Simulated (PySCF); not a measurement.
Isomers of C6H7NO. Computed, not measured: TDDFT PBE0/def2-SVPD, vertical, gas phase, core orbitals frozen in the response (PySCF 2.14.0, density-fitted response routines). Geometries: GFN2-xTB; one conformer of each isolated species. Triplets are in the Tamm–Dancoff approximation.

Question: Rank by computed S1–T1 gap, highest first.
A. `C#C[C@H]1CCNC1=O`
B. `C#C[C@H](C#N)COC`
C. `C=NC1=COC=CC1`
D. `N#C[C@@H]1CCC=CO1`

Answer: D (1.51 eV), B (1.28 eV), C (1.05 eV), A (0.56 eV).

```json
{"SMILES": "N#C[C@@H]1CCC=CO1", "S1−T1 (eV)": "1.51", "S1 (eV)": "5.84", "T1 (eV)": "4.33", "S1 mainly": "H→L (89%)", "T1 mainly": "H→L (29%)", "f(S1)": "0.006"}
{"SMILES": "C#C[C@H](C#N)COC", "S1−T1 (eV)": "1.28", "S1 (eV)": "6.69", "T1 (eV)": "5.40", "S1 mainly": "H-1→L (50%)", "T1 mainly": "H-2→L (28%)", "f(S1)": "0.001"}
{"SMILES": "C=NC1=COC=CC1", "S1−T1 (eV)": "1.05", "S1 (eV)": "3.86", "T1 (eV)": "2.81", "S1 mainly": "H→L (93%)", "T1 mainly": "H→L (87%)", "f(S1)": "0.093"}
{"SMILES": "C#C[C@H]1CCNC1=O", "S1−T1 (eV)": "0.56", "S1 (eV)": "5.59", "T1 (eV)": "5.03", "S1 mainly": "H→L (81%)", "T1 mainly": "H→L (82%)", "f(S1)": "0.009"}
```

H and L stand for HOMO and LUMO. For `C#C[C@H](C#N)COC` the leading configurations of S1 and T1 differ. Singlets come from full response and triplets from the Tamm–Dancoff approximation.

Run times: 4 timed runs behind this (TDDFT PBE0/def2-SVPD; inputs of 15 atoms) needed 19 to 38 s of wall time each, on one thread of various AMD EPYC, Arm Neoverse and Intel Xeon processors. The hosts were shared, so the times are rough.
